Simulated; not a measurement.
`O[SiH2][AlH][Cl]` + `[SiH3]N[SiH3]` → `[SiH3][N]([SiH3])[AlH][Cl]` + `O[SiH3]` at 600 K and 1 bar (cleavage of the Al–Si bond).

Program: an electronic-structure code. Geometries: PBE0-D4/def2-TZVP. ΔE: electronic, gas phase. CBS: MP2 limit from def2 TZ/QZ plus the TZ coupled-cluster correction, frozen cores. This one scheme is used for every species. One conformer a species, not always the lowest.

```json
{"species": "`O[SiH2][AlH][Cl]`", "CCSD(T)/CBS energy (Eh)": "-1068.55078", "H − E (kJ/mol)": "162.6", "S (J/(mol·K))": "452.3"}
{"species": "`[SiH3]N[SiH3]`", "CCSD(T)/CBS energy (Eh)": "-637.10515", "H − E (kJ/mol)": "230.1", "S (J/(mol·K))": "420.6"}
{"species": "`[SiH3][N]([SiH3])[AlH][Cl]`", "CCSD(T)/CBS energy (Eh)": "-1339.00991", "H − E (kJ/mol)": "251.1", "S (J/(mol·K))": "520.6"}
{"species": "`O[SiH3]`", "CCSD(T)/CBS energy (Eh)": "-366.69042", "H − E (kJ/mol)": "135.7", "S (J/(mol·K))": "307.9"}
```

H − E and S are ideal-gas, rigid-rotor, harmonic terms from PBE0-D4/def2-TZVP, for one conformer and one mirror image of each species. 1 Eh = 2625.50 kJ/mol, R = 8.31446 J/(mol·K).

Q: By hand: ΔE, ΔH, ΔS and ΔG.

A: ΔE = (-1339.00991) + (-366.69042) − (-1068.55078) − (-637.10515) = -0.04440 Eh = -116.6 kJ/mol. Δ(H − E) = 251.1 + 135.7 − 162.6 − 230.1 = -5.9, so ΔH = -122.5 kJ/mol. ΔS = 520.6 + 307.9 − 452.3 − 420.6 = -44.4 J/(mol·K). ΔG = -122.5 − 600 × (-44.4)/1000 = -95.9 kJ/mol.

Q: By hand: the equilibrium constant, and the temperature at which ΔG would vanish if ΔH and ΔS stayed fixed.

A: log₁₀ K = −ΔG/(RT ln 10) = 8.3. ΔG = 0 at ΔH/ΔS = 2759 K, far beyond where these terms or the molecules hold.

ΔH outweighs TΔS. A doubt of 5 kJ/mol in ΔE shifts log₁₀ K by 0.4 here. Other conformers and mirror images would add mixing entropy, several J/(mol·K) or more a flexible species. Modes under 60 cm⁻¹, often nearly free rotors, make the harmonic entropy too high. These are equilibria of isolated gas molecules and say nothing of rates. Largest T1 diagnostic: 0.011 (customary marks: 0.02 for closed shells, 0.045 for open ones).

Wall-clock times of runs on species here (6 to 12 atoms): PBE0-D4/def2-TZVP relaxation (4 runs), 6 to 84 s each on 2 threads, plus one NVIDIA H100 GPU for one of the runs; PBE0-D4/def2-TZVP vibrational analysis (4 runs), 22 s to 2.8 min each on 2 threads, plus one NVIDIA H100 GPU for one of the runs. They ran on AMD EPYC 7R13 or Arm Neoverse V1 (where recorded). Some hosts and some GPUs were shared with other jobs. The program was a development build.
